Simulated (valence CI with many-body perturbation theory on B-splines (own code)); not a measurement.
Values are calculated unless marked as measured or tabulated.
**Energy levels of Pa¹⁸⁺**

Level of theory: configuration interaction combined with many-body perturbation theory (CI+MBPT): five valence electrons over a frozen Dirac-Fock core [Xe] 4f14, radial functions for each j: 7 s, 7 p, 8 d, 6 f, 4 g, 1 h, with the one-electron correlation potential Σ1 (screened to all orders), the two-electron term Σ2, the three-electron term Σ3, Breit, model QED; selected single and double excitations, second order for the rest, scaled by the run's own slope (own B-spline code, finite nucleus).

No measured levels were compared; by estimate terms of the open shell hold to 2 to 4 % of their energy, and close levels can change places. Among the levels kept, up to 370 cm⁻¹ of a level comes from second order outside the variational space, and about a tenth of that is noise between levels of different J, which matters for small intervals. Only levels of the ground parity were solved; by the run's estimate the other parity begins above the list, which can be wrong where configurations are misplaced.

Levels 1 to 31 of 31, with energies above the lowest level, (5d3/2^4 5d5/2) J=5/2. "Leading %" is the weight of the configuration and term that name the level; weights of strongly mixed levels are sums over their largest components and can fall short, so below about 35 % the name and the second component can differ from the true leading terms, or belong to a minority configuration. In the jj column 3d3/2^4 stands for four electrons in 3d with j = 3/2.

```csv
No.,Configuration,Term,J,E (cm⁻¹),Leading %,Second component,Leading jj,g
1,5d⁵,⁴P,5/2,0.0,28,20 % 5d⁵ ²D,5d3/2^4 5d5/2 (90 %),1.392
2,5d⁵,⁶S,5/2,51313,39,23 % 5d⁵ ²F,5d3/2^3 5d5/2^2 (84 %),1.331
3,5d⁵,⁴G,7/2,71766,36,22 % 5d⁵ ⁴D,5d3/2^3 5d5/2^2 (98 %),1.165
4,5d⁵,⁴D,3/2,73866,42,30 % 5d⁵ ⁴P,5d3/2^3 5d5/2^2 (97 %),1.201
5,5d⁵,²H,11/2,76486,40,38 % 5d⁵ ⁴G,5d3/2^3 5d5/2^2 (97 %),1.123
6,5d⁵,⁴G,9/2,82452,35,26 % 5d⁵ ²G,5d3/2^3 5d5/2^2 (94 %),1.147
7,5d⁵,⁴D,5/2,86337,33,24 % 5d⁵ ²D,5d3/2^3 5d5/2^2 (88 %),1.140
8,5d⁵,⁴P,1/2,90043,47,25 % 5d⁵ ²S,5d3/2^3 5d5/2^2 (86 %),1.799
9,5d⁵,²F,7/2,95203,39,30 % 5d⁵ ²G,5d3/2^3 5d5/2^2 (95 %),1.087
10,5d⁵,²D,3/2,117850,55,24 % 5d⁵ ⁴F,5d3/2^3 5d5/2^2 (81 %),0.785
11,5d⁵,²D,5/2,123290,31,26 % 5d⁵ ⁶S,5d3/2^2 5d5/2^3 (82 %),1.271
12,5d⁵,⁴D,7/2,135360,52,39 % 5d⁵ ⁴G,5d3/2^2 5d5/2^3 (97 %),1.220
13,5d⁵,²I,11/2,138710,52,46 % 5d⁵ ⁴G,5d3/2^2 5d5/2^3 (97 %),1.086
14,5d⁵,⁴G,9/2,141200,56,38 % 5d⁵ ²G,5d3/2^2 5d5/2^3 (94 %),1.149
15,5d⁵,⁴D,1/2,144760,75,15 % 5d⁵ ²S,5d3/2^2 5d5/2^3 (96 %),0.553
16,5d⁵,²I,13/2,148900,99,,5d3/2^2 5d5/2^3 (99 %),1.075
17,5d⁵,⁴P,3/2,149210,53,33 % 5d⁵ ⁴F,5d3/2^2 5d5/2^3 (95 %),1.190
18,5d⁵,²F,5/2,151040,42,29 % 5d⁵ ⁴D,5d3/2^2 5d5/2^3 (94 %),1.017
19,5d⁵,²H,9/2,161880,51,47 % 5d⁵ ⁴F,5d3/2^2 5d5/2^3 (99 %),1.111
20,5d⁵,²G,7/2,164360,61,35 % 5d⁵ ²F,5d3/2^2 5d5/2^3 (98 %),0.992
21,5d⁵,⁴F,5/2,166230,62,24 % 5d⁵ ²D,5d3/2^2 5d5/2^3 (96 %),1.048
22,5d⁵,²D,3/2,169270,87,7 % 5d⁵ ⁴D,5d3/2^2 5d5/2^3 (81 %),0.848
23,5d⁵,⁴P,1/2,176630,38,33 % 5d⁵ ²P,5d3/2^2 5d5/2^3 (76 %),1.805
24,5d⁵,²G,7/2,178060,44,37 % 5d⁵ ²F,5d3/2^2 5d5/2^3 (93 %),1.047
25,5d⁵,²G,9/2,191040,74,14 % 5d⁵ ²H,5d3/2^2 5d5/2^3 (94 %),1.106
26,5d⁵,⁴P,5/2,206880,34,20 % 5d⁵ ²F,5d3/2 5d5/2^4 (84 %),1.274
27,5d⁵,²P,3/2,213720,72,26 % 5d⁵ ²D,5d3/2^2 5d5/2^3 (95 %),1.188
28,5d⁵,²D,5/2,219030,66,22 % 5d⁵ ²F,5d3/2^2 5d5/2^3 (76 %),1.132
29,5d⁵,²F,7/2,222090,30,30 % 5d⁵ ⁴F,5d3/2 5d5/2^4 (98 %),1.193
30,5d⁵,²D,3/2,227080,32,28 % 5d⁵ ⁴D,5d3/2 5d5/2^4 (94 %),0.970
31,5d⁵,²H,11/2,227300,58,26 % 5d⁵ ²I,5d3/2 5d5/2^4 (98 %),1.073
```

The ionisation energy to 5d⁴ ³P0 of the next ion comes out as 423.73 eV (NIST: 423 ± 3 eV (theoretical)). All 31 levels together are meant to be complete up to 236380 cm⁻¹.

The run behind this took 3.5 min (wall time) on one thread of Arm Neoverse V2. The host was shared with other jobs, which can slow a run.
